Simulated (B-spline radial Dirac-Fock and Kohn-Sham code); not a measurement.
Subshell photoionisation cross sections of Ac⁺ against photon energy

System: Ac⁺, configuration [Rn] 5f2 (an excited configuration).

Input of the calculation (task.json; shells as n, l, electrons):

```json
{"items": [{
  "Z": 89,
  "q": 1,
  "cfg": [[1, 0, 2], [2, 0, 2], [2, 1, 6], [3, 0, 2], [3, 1, 6], [3, 2, 10], [4, 0, 2], [4, 1, 6], [4, 2, 10], [4, 3, 14], [5, 0, 2], [5, 1, 6], [5, 2, 10], [5, 3, 2], [6, 0, 2], [6, 1, 6]],
  "A": 227,
  "rrms": 5.6697,
  "do": ["binding", "quiet", "photo", "scan"],
  "hv": [21.22, 37.2, 100, 147.0, 200, 729.0, 1253.6, 1460.0, 2540.0, 6000, 9251.7, 20600.0, 62700.0, 80000, 130000.0, 150000]
}]}
```

Launch: `python xray_run.py task.json out`

Method: the independent-particle Dirac-Slater model, thresholds from Dirac-Fock. Computed with an atomic code on a B-spline grid. Values are in kb; a dash marks an energy below the computed threshold.

```
hν (eV)   2p1/2     4d3/2       5s     5d3/2     5f5/2
  21.22       –         –        –         –      1940
   37.2       –         –        –         –      1600
    100       –         –        –      5700       175
    147       –         –        –       898      17.9
    200       –         –        –       198      1.72
    729       –       221     25.5      64.8      5.41
 1253.6       –       181     12.3      35.1      1.73
   1460       –       151     9.83      28.0      1.18
   2540       –      60.7     4.12      10.4     0.243
   6000       –      8.20    0.973      1.43    0.0130
 9251.7       –      2.45    0.443     0.433   0.00246
  20600    9.07     0.199   0.0934    0.0361  8.78e-05
  62700   0.457   0.00391  0.00842  0.000724  5.99e-07
  80000   0.228   0.00159  0.00479  0.000296  1.98e-07
 130000  0.0561  0.000264  0.00150  4.94e-05  2.23e-08
 150000  0.0371  0.000156  0.00106  2.93e-05  1.19e-08
```

At 150000 eV the multipoles beyond E1 give 41.2 % of 2p1/2, 64.1 % of 4d3/2, 21.8 % of 5s, 64.0 % of 5d3/2, 81.4 % of 5f5/2.
